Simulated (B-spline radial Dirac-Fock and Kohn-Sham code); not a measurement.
**Scattering functions of Br³³⁺**

System: bromine as Br³³⁺, 1s2.

Input of the calculation (task.json; shells as n, l, electrons):

```json
{"items": [{
  "Z": 35,
  "q": 33,
  "cfg": [[1, 0, 2]],
  "A": 79,
  "rrms": 4.1629,
  "do": ["scatter"],
  "s": [0.0, 0.05, 0.06, 0.08, 0.1, 0.13, 0.16, 0.19, 0.24, 0.3, 0.38, 0.47, 0.58, 0.73, 0.9, 1.13, 1.4, 1.75, 2.18, 2.71, 3.38, 4.2, 5.24],
  "pz": [0, 0.1, 0.14, 0.21, 0.3, 0.44, 0.64, 0.92, 1.3, 1.9, 2.8, 4.1, 5.9, 8.6, 12.0, 18.0, 26.0, 38.0, 55.0, 79.0, 110.0],
  "hv_scatter": [1000, 2000, 5000, 10000, 17479.3, 30000, 100000, 200000]
}]}
```

Command: `python xray_run.py task.json out`

Calculated with a radial finite-basis atomic code, using relativistic Hartree-Fock (Dirac-Fock) wave functions, averaged over the configuration. f₀ is the Fourier transform of the spherical electron density, S the Waller-Hartree incoherent function, and s = sin θ/λ.

| s (Å⁻¹) | f₀ | S |
| --- | --- | --- |
| 0 | 2.000 | 0.000 |
| 0.05 | 2.000 | 0.000 |
| 0.06 | 2.000 | 0.000 |
| 0.08 | 2.000 | 0.000 |
| 0.1 | 2.000 | 0.001 |
| 0.13 | 1.999 | 0.001 |
| 0.16 | 1.999 | 0.002 |
| 0.19 | 1.999 | 0.003 |
| 0.24 | 1.998 | 0.004 |
| 0.3 | 1.997 | 0.006 |
| 0.38 | 1.995 | 0.010 |
| 0.47 | 1.992 | 0.016 |
| 0.58 | 1.988 | 0.024 |
| 0.73 | 1.981 | 0.037 |
| 0.9 | 1.972 | 0.057 |
| 1.13 | 1.955 | 0.088 |
| 1.4 | 1.932 | 0.133 |
| 1.75 | 1.896 | 0.204 |
| 2.18 | 1.841 | 0.305 |
| 2.71 | 1.763 | 0.446 |
| 3.38 | 1.649 | 0.640 |
| 4.2 | 1.496 | 0.880 |
| 5.24 | 1.296 | 1.161 |

f₀ starts at the number of electrons, 2. The sum of ⟨r²⟩ over the electrons is 0.004823 bohr².
